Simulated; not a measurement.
Reactions of C3H7BS, SMILES `BCC(C)=S`.

Computed with an electronic-structure code on PBE0-D4/def2-TZVP structures; ΔE is electronic, products minus reactants. CBS: MP2 limit from def2 TZ/QZ plus the TZ coupled-cluster correction, frozen cores. This one scheme is used for every species, atoms too. Functionals use def2-TZVPP. No spin–orbit coupling; open shells (•) take unrestricted orbitals. Spin–orbit coupling would lower the free atoms: a little for B, C, S. Elements past krypton have def2 core potentials. For I outer-core shells are correlated without core-valence functions, so the limit isn't a true one: a few kJ/mol of doubt a bond, and 10 to 20 or more in all where bonds break to atoms. One conformer a species, not always the lowest. Close contacts that the SMILES don't draw, and that count in the energies: S···B 2.13 Å in `BC(C)=S`.

```csv
reaction,CCSD(T)/CBS(def2) (eV)
`BCC(C)=S` → `CB(C)C=S`,-0.73
`BCC(C)=S` + `B[SiH2]F` → `BCB[SiH2]F` + `CC=S`,-0.43
`BCC(C)=S` + HI → `CC(=S)CI` + BH₃,0.53
`BCC(C)=S` + `O[SiH2]O` → `CC(=S)O[SiH2]O` + `BC`,?
`BCC(C)=S` + H₂O → `BCC(O)=S` + CH₄,0.04
`BCC(C)=S` + H–F → `CC(=S)CF` + BH₃,?
`BCC(C)=S` + `C=C=N` → `BCN=C=C` + `CC=S`,?
`BCC(C)=S` → `SC1CBC1`,0.11
`BCC(C)=S` → B• + 3 C• + 7 H• + S•,47.44
`BCC(C)=S` → `BC(C)=S` + `[CH2]` (triplet),4.41
```

Q: Fill in the missing values. (Best estimate.)

A: the program gave: `BCC(C)=S` + `O[SiH2]O` → `CC(=S)O[SiH2]O` + `BC`: +0.19 eV; `BCC(C)=S` + H–F → `CC(=S)CF` + BH₃: +1.11 eV; `BCC(C)=S` + `C=C=N` → `BCN=C=C` + `CC=S`: +0.51 eV.

Largest T1 diagnostic: 0.019, for `BC(C)=S`.

Wall-clock times of runs on species here (2 to 12 atoms): PBE0-D4/def2-TZVPP single point (21 runs), 0.15 to 4.2 s each on 2 to 4 threads, plus one NVIDIA H100 GPU for one of the runs; PBE0-D4/def2-TZVP vibrational analysis (16 runs), 0.8 s to 4 min each on 2 to 4 threads. They ran on various AMD EPYC, Arm Neoverse and Intel Xeon processors (where recorded). Some hosts and some GPUs were shared, so the times are rough. The program was a development build.
